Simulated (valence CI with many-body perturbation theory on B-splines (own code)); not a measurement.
# E1 line list for Rn²³⁺

Calculated by valence CI with perturbative core correlation (CI+MBPT): three valence electrons over a frozen Dirac-Fock core [Kr] 4d10 4f14, radial functions for each j: 11 s, 11 p, 9 d, 7 f, 5 g, 2 h, 1 i, with the one-electron correlation potential Σ1 (screened to all orders), the two-electron term Σ2, the three-electron term Σ3, Breit, model QED; selected single and double excitations, second order for the rest (own B-spline code, finite nucleus).

No measured levels were compared; by estimate levels hold to about 250 cm⁻¹ or 0.2 % of their energy and the worst to 1 %, as in measured heavy ions of charge 2 to 7. The list stops below the first excitations out of the core.

Lines 1 to 5 of 5 in falling wavelength, among levels below 98.314 eV, chosen from the strongest by gf and those to the six lowest levels. Wavelengths and rates use the calculated energies, so an error of 2000 cm⁻¹ moves a line at 118.2 nm by 2.4 % and its rate by three times that or more. Electric multipoles are in the length gauge, E1 and E2 with the static RPA response of the core. Weak lines are less certain than strong ones. Lines between different terms over intervals too small for the method are left out, as are lines whose strength nearly cancels.

Levels are named by their leading jj configuration (3d3/2^4 stands for four electrons in 3d with j = 3/2), which in mixed levels can hold well under half, so a name can repeat and another be missing.

```json
{"λ vac (nm)": "118.2", "Upper": "(5s 5p1/2^2) J=1/2", "Lower": "(5s^2 5p3/2) J=3/2", "A (s⁻¹)": "1.38e+06", "log gf": "-3.24", "Branch %": "0.0"}
{"λ vac (nm)": "26.08", "Upper": "(5s 5p1/2 5p3/2) J=3/2", "Lower": "(5s^2 5p3/2) J=3/2", "A (s⁻¹)": "1.16e+09", "log gf": "-1.33", "Branch %": "51.9"}
{"λ vac (nm)": "23.88", "Upper": "(5s 5p1/2 5p3/2) J=5/2", "Lower": "(5s^2 5p3/2) J=3/2", "A (s⁻¹)": "6.95e+09", "log gf": "-0.45", "Branch %": "100.0"}
{"λ vac (nm)": "22.87", "Upper": "(5s 5p1/2^2) J=1/2", "Lower": "(5s^2 5p1/2) J=1/2", "A (s⁻¹)": "1.45e+10", "log gf": "-0.64", "Branch %": "100.0"}
{"λ vac (nm)": "13.59", "Upper": "(5s 5p1/2 5p3/2) J=3/2", "Lower": "(5s^2 5p1/2) J=1/2", "A (s⁻¹)": "1.07e+09", "log gf": "-1.93", "Branch %": "48.1"}
```

Q: How does gf follow from A for the line at 22.87 nm?

A: gf = 1.4992 × (2J+1)_upper × A / σ², with σ = 437260 cm⁻¹ and 2J+1 = 2: gf = 0.228.

Timing: the calculation behind this took 88 s of wall time on one thread of Arm Neoverse V1. The host was shared with other jobs.
